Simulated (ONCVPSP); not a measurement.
**Scattering properties, ONCV potential for curium (Cm)**

curium, optimised norm-conserving Vanderbilt (ONCV), made with ONCVPSP 4.0.1 (LDA (Perdew-Wang 92), scalar-relativistic). Core [Xe] 4f14, reference 5d10 5f7 6s2 6p6 6d1 7s2. Waves: 6s+7s: rc 2.05 bohr, ncon 4, nbas 7, qcut 6.9 1/bohr, 2 projectors; 6p: rc 2.30 bohr, ncon 4, nbas 7, qcut 6.7 1/bohr, 2 projectors, debl 2.2 Ha; 5d+6d: rc 1.45 bohr, ncon 4, nbas 9, qcut 11.8 1/bohr, 2 projectors; 5f: rc 1.40 bohr, ncon 4, nbas 9, qcut 10.6 1/bohr, local. Local part: the f channel. Core correction: Teter function, fcfact 2.25, rcfact 1.7.

The phase is arctan(r·R′/R) of the radial function R(r), unwrapped; energies in Ha, scanned from -6 to 5 Ha. A pole is an energy at which the radial function vanishes at the test radius. The pseudo phase is shifted by a multiple of π to meet the all-electron one at the reference energy, and phase errors are pseudo minus all-electron; the curves can meet again beyond the range given. Levels narrower than the energy grid can be missing from the lists of poles.

```json
{"channel": "s", "radius (bohr)": "2.08", "reference energy (Ha)": "-0.17", "poles, all-electron": "-1.71, 4.92", "poles, pseudo": "-1.71, 4.80", "unbroken range about the reference energy with phases within 0.05 rad": "the whole range", "phase error 1 Ha above the reference energy (rad)": "-0.001"}
{"channel": "p", "radius (bohr)": "2.33", "reference energy (Ha)": "-0.96", "poles, all-electron": "-0.51, 4.70", "poles, pseudo": "-0.51, 4.68", "unbroken range about the reference energy with phases within 0.05 rad": "the whole range", "phase error 1 Ha above the reference energy (rad)": "+0.000"}
{"channel": "d", "radius (bohr)": "1.47", "reference energy (Ha)": "-0.08", "poles, all-electron": "-4.13", "poles, pseudo": "-4.13", "unbroken range about the reference energy with phases within 0.05 rad": "the whole range", "phase error 1 Ha above the reference energy (rad)": "-0.003"}
{"channel": "f", "radius (bohr)": "1.42", "reference energy (Ha)": "-0.25", "poles, all-electron": "1.13", "poles, pseudo": "1.21", "unbroken range about the reference energy with phases within 0.05 rad": "below 2.8", "phase error 1 Ha above the reference energy (rad)": "+0.007"}
```

Note: ghosts flagged at negative energy: s at -274.2 eV, p at -22.2 eV; no localised positive-energy state flagged. A true bound ghost makes a file unfit for plane-wave use.

Phases in the d channel:

| E (Ha) | all-electron | pseudo |
| --- | --- | --- |
| -5.96 | 1.170 | 1.169 |
| -5.68 | 1.107 | 1.105 |
| -5.40 | 0.989 | 0.988 |
| -5.12 | 0.701 | 0.699 |
| -4.84 | -0.268 | -0.270 |
| -4.56 | -1.216 | -1.216 |
| -4.28 | -1.499 | -1.499 |
| -4.00 | -1.618 | -1.618 |
| -3.72 | -1.686 | -1.687 |
| -3.44 | -1.734 | -1.734 |
| -3.16 | -1.772 | -1.772 |
| -2.88 | -1.805 | -1.806 |
| -2.60 | -1.836 | -1.837 |
| -2.32 | -1.868 | -1.869 |
| -2.04 | -1.901 | -1.902 |
| -1.76 | -1.938 | -1.938 |
| -1.48 | -1.979 | -1.980 |
| -1.20 | -2.027 | -2.028 |
| -0.92 | -2.085 | -2.086 |
| -0.64 | -2.157 | -2.158 |
| -0.36 | -2.249 | -2.249 |
| -0.08 | -2.369 | -2.369 |
| 0.20 | -2.529 | -2.529 |
| 0.48 | -2.740 | -2.741 |
| 0.76 | -3.007 | -3.008 |
| 1.04 | -3.304 | -3.308 |
| 1.32 | -3.588 | -3.594 |
| 1.60 | -3.822 | -3.829 |
| 1.88 | -4.001 | -4.009 |
| 2.16 | -4.135 | -4.144 |
| 2.44 | -4.236 | -4.245 |
| 2.72 | -4.314 | -4.323 |
| 3.00 | -4.375 | -4.385 |
| 3.28 | -4.424 | -4.434 |
| 3.56 | -4.464 | -4.475 |
| 3.84 | -4.498 | -4.510 |
| 4.12 | -4.527 | -4.540 |
| 4.40 | -4.552 | -4.565 |
| 4.68 | -4.574 | -4.588 |
| 4.96 | -4.593 | -4.609 |

Timing: the ONCVPSP run behind this took 5.7 s on one thread (processor not recorded).
